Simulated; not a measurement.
Calculated with an electronic-structure code (gas phase, PBE0-D4/def2-TZVP geometries, no zero-point term in ΔE). CCSD(T)/CBS is the MP2 limit (def2-TZVPP, def2-QZVPP) plus CCSD(T) − MP2 in def2-TZVPP, frozen cores. This one scheme is used for every species. DFT in def2-TZVPP. No spin–orbit coupling; open shells (•) take unrestricted orbitals. Each species was taken in one conformer, which may not be the lowest.

Consider the homolysis of the C–S bond: `OCS[SiH3]` → `[CH2]O`• + `[SiH3][S]`•.

`OCS[SiH3]`:

```xyz
10

O     0.398    1.858    0.881
C    -0.421    1.354   -0.121
S    -1.372   -0.147    0.350
Si    0.086   -1.617   -0.132
H     1.063    1.200    1.105
H    -1.173    2.114   -0.331
H     0.125    1.138   -1.046
H    -0.446   -2.925    0.316
H     1.371   -1.334    0.570
H     0.369   -1.642   -1.592
```

`[CH2]O`•:

Z-matrix (Å, degrees):
```
C
O 1 1.357
H 1 1.080 2 113.9
H 1 1.084 2 119.2 3 153.9
H 2 0.960 1 109.6 3 -175.8
```

`[SiH3][S]`•:

```xyz
5

Si    0.005   -0.103    0.085
S    -0.027    1.790   -0.871
H    -1.130   -0.274    1.027
H     1.282   -0.346    0.803
H    -0.129   -1.066   -1.043
```

```csv
level,ΔE (kJ/mol),difference from CCSD(T)/CBS
BLYP-D4,284.9,-27.8
B97M-V,302.6,-10.1
CAM-B3LYP-D4,287.2,-25.5
BHLYP,264.4,-48.3
LC-ωPBE,285.3,-27.4
RPA@PBE/def2-TZVPP,284.2,-28.5
MP2/def2-TZVPP,324.1,11.4
SCS-MP2/def2-TZVPP,313.3,0.6
CCSD/def2-TZVPP,285.7,-27.0
SCS-MP2/def2-QZVPP,320.9,8.2
CCSD(T)/CBS,312.7,0
```

Largest T1 diagnostic among the species: 0.016.

At CCSD(T), def2-SVP lies −29.4 kJ/mol from the extrapolated value and def2-TZVPP −13.0 kJ/mol: correlation converges slowly with the basis, and small sets miss more of it in the bonded molecule than in its fragments. From PBE to PBE0 (25 % exact exchange), in def2-TZVPP and without D4, ΔE moves by −3.8 kJ/mol: exact exchange takes away binding that semilocal exchange gives to molecules. Leaving LDA and LC-ωPBE aside and taking each functional with its dispersion term where it has one, the values, not all of them listed here, spread over 31.8 kJ/mol, from BHLYP-D4 to ωB97M-V. LDA lies +67.3 kJ/mol from PBE without D4, its usual overbinding.

CCSD(T)/CBS has its own doubt, a few kJ/mol and more with outer-core shells, so smaller differences from it don't rank the levels.

Wall times of runs on species here (5 to 10 atoms): BLYP-D4/def2-TZVPP single point (3 runs), 1 to 7 s each on 2 threads; BHLYP-D4/def2-TZVPP single point (3 runs), 1.1 to 11 s each on 2 threads; LC-wPBE/def2-TZVPP single point (2 runs), 3.7 to 7.5 s each on 2 threads; MP2/def2-QZVPP single point (2 runs), 3.6 to 29 s each on 2 threads; CCSD(T)/def2-QZVPP single point, 28 s on one NVIDIA H100 GPU, with 2 threads; PBE0-D4/def2-TZVP vibrational analysis (3 runs), 20 s to 3 min each on 2 threads. They ran on AMD EPYC 7R13 or Arm Neoverse V1 (where recorded). Some hosts and some GPUs were shared, so the times are rough. The program was a development build.
